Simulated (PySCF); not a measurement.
**Removing the step error of a finite difference**

System: ClGe, charge +1, singlet, geometry from GFN2-xTB (a state made from the parent by changing its charge), atoms displaced at random by about 0.03 Å a coordinate. Level: PBE/STO-3G, gradient run with PySCF. Sums are taken with unrounded values, so a last digit can differ.

Central differences of the energy along y of atom 2 gave a gradient component of 0.000219 Eh/bohr at step 0.05 and 0.000188 Eh/bohr at step 0.2 (atomic units).

Question: Extrapolate to zero step.

Answer: The leading error of a symmetric difference goes as h², so A(h) = A0 + c h². Then c = (0.000188 - (0.000219))/(0.2² - 0.05²) = -0.000838 (atomic units) and A0 = 0.000219 - c × 0.05² = 0.000221 Eh/bohr. The analytic value from the same program and level (with grid response) is 0.000221 Eh/bohr: the smaller step missed it by -0.000002, the extrapolation by 0.000000.
